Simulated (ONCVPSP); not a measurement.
# Building the ONCV potential for Re (Z = 75) (LDA (Perdew-Zunger), fully relativistic).

ONCVPSP 4.0.1 was run on this input:

```
# ATOM AND REFERENCE CONFIGURATION
# atsym  z   nc   nv     iexc    psfile
  Re 75.00   10    4        3      upf
#
#   n    l    f
    1    0    2.00
    2    0    2.00
    2    1    6.00
    3    0    2.00
    3    1    6.00
    3    2   10.00
    4    0    2.00
    4    1    6.00
    4    2   10.00
    4    3   14.00
    5    0    2.00
    5    1    6.00
    5    2    5.00
    6    0    2.00
#
# PSEUDOPOTENTIAL AND OPTIMIZATION
# lmax
    2
#
#   l,   rc,      ep,       ncon, nbas, qcut
    0    1.65    0.00    4    7    6.20
    1    2.05    0.00    4    7    7.70
    2    1.85    0.00    5    9    4.50
#
# LOCAL POTENTIAL
# lloc, lpopt,  rc(5),   dvloc0
    2    5    1.85    0.00
#
# VANDERBILT-KLEINMAN-BYLANDER PROJECTORs
# l, nproj, debl
    0    2    2.60
    1    3    0.60
    2    0    0.50
#
# MODEL CORE CHARGE
# icmod, fcfact, rcfact
    1    0.45    0.00
#
# LOG DERIVATIVE ANALYSIS
# epsh1, epsh2, depsh
   -5.00    5.00    0.04
#
# OUTPUT GRID
# rlmax, drl
    6.00    0.01
#
# TEST CONFIGURATIONS
# ncnf
    4
# nvcnf
#   n    l    f
    4
    5    0    2.00
    5    1    6.00
    5    2    5.00
    6    0    1.00
#
    4
    5    0    2.00
    5    1    6.00
    5    2    5.00
    6    0    0.00
#
    4
    5    0    2.00
    5    1    6.00
    5    2    4.00
    6    0    0.00
#
    4
    5    0    2.00
    5    1    6.00
    5    2    6.00
    6    0    0.00
#
```

Command:

```bash
oncvpspr.x < Re.dat > Re.out
```

Output (shortened: citation, most of the input echo, consistency checks and plot data are left out):

```
ONCVPSP  (Optimized Norm-Conservinng Vanderbilt PSeudopotential)
relativistic version 4.0.1

test_data: rc < rc(lloc) for l = 0.  Not allowed.
ERROR: test_data found   1 ERROR; stopping
```

The run stopped because the input breaks a rule of the program: no channel may have a smaller radius than the local channel.

The run took about 0.01 s on one core of a shared server CPU.
